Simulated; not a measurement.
The sulfur ion S3+, configuration [Ne] 3s2 3p0.75 3d0.25 (fractional occupations, a model configuration).

All-electron calculation, scalar-relativistic Kohn-Sham, revPBE, spin-polarised, spherical densities, finite nucleus; open shells are filled with parallel spins first; Fermi nuclear charge, rms radius 3.2611 fm. Program: a radial shooting solver on a logarithmic mesh with Libxc functionals.

Energy parts (eV):
part                      energy
total                 -10789.664
kinetic                10833.236
electron-nucleus      -25193.974
Hartree                 4236.408
exchange-correlation    -665.333

Orbitals (lengths in bohr, moments of r in powers of bohr; r(90%) holds 90 % of the orbital's charge):
| orbital | occ. | eigenvalue (eV) | r(90%) | <r^2> | <r> |
|---|---|---|---|---|---|
| 1s up | 1 | -2450.515 | 0.173 | 0.01262 | 0.09684 |
| 1s down | 1 | -2450.376 | 0.173 | 0.01262 | 0.09684 |
| 2s up | 1 | -254.1416 | 0.748 | 0.2711 | 0.4775 |
| 2s down | 1 | -253.9712 | 0.747 | 0.2709 | 0.4773 |
| 2p up | 3 | -198.9910 | 0.733 | 0.2423 | 0.4405 |
| 2p down | 3 | -198.7636 | 0.732 | 0.2420 | 0.4403 |
| 3s up | 1 | -53.2300 | 2.24 | 2.630 | 1.518 |
| 3s down | 1 | -51.5439 | 2.25 | 2.642 | 1.520 |
| 3p up | 0.75 | -41.2130 | 2.49 | 3.169 | 1.657 |
| 3p down | 0 | -39.5664 | 2.52 | 3.216 | 1.667 |
| 3d up | 0.25 | -24.8347 | 3.12 | 4.655 | 1.985 |
| 3d down | 0 | -23.4140 | 3.19 | 4.851 | 2.022 |

The highest occupied level is 3d up at -24.835 eV. The configuration is held as typed, so some empty levels lie below it. The spin density at the nucleus is -0.2154 e/bohr^3 (1s -0.1131, 2s 0.0185, 3s -0.1208). Summed over all electrons, <r^2> = 10.83 bohr^2, which gives a Langevin (diamagnetic) susceptibility term of -8.58 x 10^-6 cm^3/mol. The density falls to 0.001 e/bohr^3 at r = 3.16 bohr.

Cost: the calculation behind this took 0.14 s of wall time on one thread (processor not recorded).
